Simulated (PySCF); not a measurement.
**Shieldings and the share of exact exchange**

Molecule: SMILES C#C[SiH2][AsH2], C₂H₅AsSi.

Atom-mapped SMILES (the numbers label the heavy atoms): `[CH:1]#[C:2][SiH2:3][AsH2:4]`. Hydrogens are named by the atom that carries them.

GIAO shieldings (ppm, equivalent atoms averaged) in PySCF 2.14.0 with density-fitted response routines on the PBE0-D3(BJ)/def2-SVP geometry, basis pcSseg-2, gas phase, non-relativistic:

```csv
functional,exact exchange (%),σ(C2),σ(Si3)
BLYP,0,89.8,385.0
BP86,0,93.7,396.6
PBE,0,93.2,399.2
B3LYP,20,92.9,396.8
PBE0,25,97.0,413.1
mPW1PW91,25,96.7,410.9
HF,100,107.3,447.4
```

(1) Fit each shielding as a line in the percentage of exact exchange.

(2) What does the line predict for BHandHLYP (50 %), and what does the run give?

Answers

(1) σ(C2) = 92.1 + 0.15 x (rms 1.5 ppm); σ(Si3) = 393.8 + 0.54 x (rms 5.6 ppm). The functionals also differ in their semilocal parts, which the line can't hold; Hartree–Fock has no correlation at all.

(2) σ(C2): 99.6 predicted, 97.6 computed; σ(Si3): 420.8 predicted, 414.4 computed ppm.

Timing: 8 timed runs behind this (inputs of 9 atoms) took 16 to 31 s of wall time each (median 23 s), on one thread of Arm Neoverse V1. For example: HF/pcSseg-2 NMR shielding, 16 s; BP86/pcSseg-2 NMR shielding, 31 s. This isn't a like-for-like benchmark. The hosts were shared, so the times are rough.
